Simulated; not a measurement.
Values are calculated unless marked as measured or tabulated.
Kinetic energies: the exact non-interacting value of the Kohn-Sham orbitals and orbital-free approximations, as 100 (|E| - |E exact|)/|E exact|, negative where the magnitude is too small. Species: Si3+ [Ne] 3s1; Gd49+ [Ne] 3s2 3p3; B4+ 1s1; Al3+ [Ne]; Zr4+ [Kr]. Level of theory: non-relativistic Kohn-Sham, r2SCAN, spin-polarised, spherical densities, point nucleus; meta-GGA in the generalised Kohn-Sham scheme (a radial shooting solver on a logarithmic mesh with Libxc functionals). Every spin shell is full or empty, so the densities are truly spherical. Functionals are evaluated on that one density, not self-consistently.

functional          Si3+    Gd49+      B4+     Al3+     Zr4+
exact (hartree)  286.874  8472.69  12.5002  240.061  3536.42
Thomas-Fermi       -7.50    -6.62    -8.29    -7.64    -5.65
von Weizsacker    -36.10   -49.71    0.00   -34.65   -55.16
TF + vW           +56.39   +43.66   +91.71   +57.70   +39.19
TF + vW/9          -0.40    -1.03    +2.83    -0.38    -0.67
TF + vW/5          +5.28    +3.44   +11.71    +5.43    +3.32
LC94               +0.24    -0.31    +2.31    +0.23    +0.09
Thakkar            +0.08    -0.75    +2.51    +0.09    -0.47
Pearson            -1.67    -1.62    -2.26    -1.77    -0.98

Timing: 5 timed runs behind this took 0.09 to 0.25 s of wall time each (median 0.17 s), on one thread (processor not recorded).
